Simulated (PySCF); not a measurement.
## Computed structure and properties of Ac(CH3)3

System: Ac(CH3)3 (singlet); start: displaced along the imaginary mode (C3). Method: PySCF 2.14.0, RKS PBE, Ac Stuttgart RSC 1997 with ECP60, C def2-SVP, H def2-SVP; non-relativistic Hamiltonian with scalar-relativistic core potentials where named; density fitting; no spin-orbit coupling.

Input of the relaxation:

```python
mol = gto.M(atom='''
Ac     0.00000     0.00000    -0.02439
C      2.60359    -0.01487     0.12955
H      2.98940     0.38088    -0.86349
H      3.09233     0.65083     0.90259
H      3.07136    -1.02934     0.25000
C     -1.28892     2.26221     0.12955
H     -1.82455     2.39846    -0.86349
H     -2.10979     2.35262     0.90259
H     -0.64425     3.17455     0.25000
C     -1.31467    -2.24734     0.12955
H     -1.16485    -2.77933    -0.86349
H     -0.98253    -3.00344     0.90259
H     -2.42711    -2.14521     0.25000''',
    basis={'Ac': 'Stuttgart RSC 1997', 'C': 'def2-SVP', 'H': 'def2-SVP'},
    ecp={'Ac': 'Stuttgart RSC 1997'},
    charge=0, spin=0)
mf = dft.RKS(mol, xc='PBE')
mf.grids.atom_grid = (50, 194)  # f atoms: unpruned, at least (60, 302)
mf = mf.density_fit()  # fitting sets: Ac AutoAux, C def2-universal-JKFIT, H def2-universal-JKFIT
mf.conv_tol = 1e-08; mf.max_cycle = 55
mf.kernel(dm0)  # dm0: converged density of the start geometry
# quasi-Newton relaxation in Cartesian coordinates to a largest gradient under 0.00045 Eh/bohr, steps kept in the point group
```

Run from Python with OMP_NUM_THREADS=4; the lines above give its settings. Where DIIS fails, smearing, a level shift and second-order steps follow.
It took 2.6 min on 4 threads of Arm Neoverse V1, on a shared host, from the converged density of the start.

Course of the relaxation:

```json
{"step": "0", "energy above end (eV)": "0.4287", "largest force component within the symmetry (eV/Å)": "0.366"}
{"step": "1", "energy above end (eV)": "0.3829", "largest force component within the symmetry (eV/Å)": "0.291"}
{"step": "2", "energy above end (eV)": "0.3131", "largest force component within the symmetry (eV/Å)": "0.305"}
{"step": "3", "energy above end (eV)": "0.2581", "largest force component within the symmetry (eV/Å)": "0.445"}
{"step": "4", "energy above end (eV)": "0.2220", "largest force component within the symmetry (eV/Å)": "0.372"}
{"step": "5", "energy above end (eV)": "0.1376", "largest force component within the symmetry (eV/Å)": "0.323"}
{"step": "6", "energy above end (eV)": "0.0971", "largest force component within the symmetry (eV/Å)": "0.334"}
{"step": "7", "energy above end (eV)": "0.0704", "largest force component within the symmetry (eV/Å)": "0.261"}
{"step": "12", "energy above end (eV)": "0.0025", "largest force component within the symmetry (eV/Å)": "0.125"}
{"step": "13", "energy above end (eV)": "0.0025", "largest force component within the symmetry (eV/Å)": "0.098"}
{"step": "14", "energy above end (eV)": "0.0006", "largest force component within the symmetry (eV/Å)": "0.042"}
{"step": "15", "energy above end (eV)": "0.0003", "largest force component within the symmetry (eV/Å)": "0.025"}
{"step": "16", "energy above end (eV)": "0.0000", "largest force component within the symmetry (eV/Å)": "0.015"}
{"step": "17", "energy above end (eV)": "0.0000", "largest force component within the symmetry (eV/Å)": "0.011"}
```
(The steps between are left out.)

Relaxed geometry (C3):

```xyz
13

Ac    0.0000    0.0000   -1.2057
C     2.2257    0.0062    0.0394
H     3.1010    0.3070   -0.5847
H     2.1990    0.7063    0.9067
H     2.4560   -1.0047    0.4510
C    -1.1182    1.9244    0.0394
H    -1.8163    2.5320   -0.5847
H    -1.7111    1.5512    0.9067
H    -0.3579    2.6293    0.4510
C    -1.1075   -1.9306    0.0394
H    -1.2847   -2.8390   -0.5847
H    -0.4878   -2.2575    0.9067
H    -2.0981   -1.6246    0.4510
```

```tsv
contact	Å
Ac1–C2 (CH3)	2.550
Ac1–C6 (CH3)	2.550
Ac1–C10 (CH3)	2.550
```

On the finer grid (75, 302):

```json
{"HOMO": "-4.77 eV", "LUMO": "-1.98 eV", "Dipole about the centre of mass": "4.95 D", "Set of Mulliken populations of Ac1 outside the core potential": "s 4.60, p 12.07, d 11.39, f 0.29", "D3(BJ) dispersion energy (not in the energies)": "-0.257 eV"}
```

| atom | Mulliken (e) | Löwdin (e) | spin (e) |
| --- | --- | --- | --- |
| Ac1 | 0.65 | 0.30 | 0.00 |
| C2 | -0.45 | -0.30 | 0.00 |
| H3 | 0.06 | 0.06 | 0.00 |
| H4 | 0.09 | 0.07 | 0.00 |
| H5 | 0.08 | 0.07 | 0.00 |
| C6 | -0.45 | -0.30 | 0.00 |
| H7 | 0.06 | 0.06 | 0.00 |
| H8 | 0.09 | 0.07 | 0.00 |
| H9 | 0.08 | 0.07 | 0.00 |
| C10 | -0.45 | -0.30 | 0.00 |
| H11 | 0.06 | 0.06 | 0.00 |
| H12 | 0.09 | 0.07 | 0.00 |
| H13 | 0.08 | 0.07 | 0.00 |

No frequency check is given for this geometry.

Taking off one CH3 (charge -1, singlet; the rest: singlet) in vacuum, both parts rigid, costs 8.93 eV; the small basis without counterpoise inflates it. Most of it is the attraction of opposite charges; other ways to part are cheaper, and one spin state was tried for the rest.

Rigid scan of CH3 along the line from its metal:

(distance to C2 (Å), energy (eV)): (2.25, 0.471), (2.35, 0.185), (2.45, 0.041), (2.55, 0.000), (2.65, 0.033), (2.75, 0.117), (2.95, 0.379), (3.25, 0.868), (3.65, 1.509), (4.15, 2.170)

One start shape was tried, so this needn't be the lowest isomer.
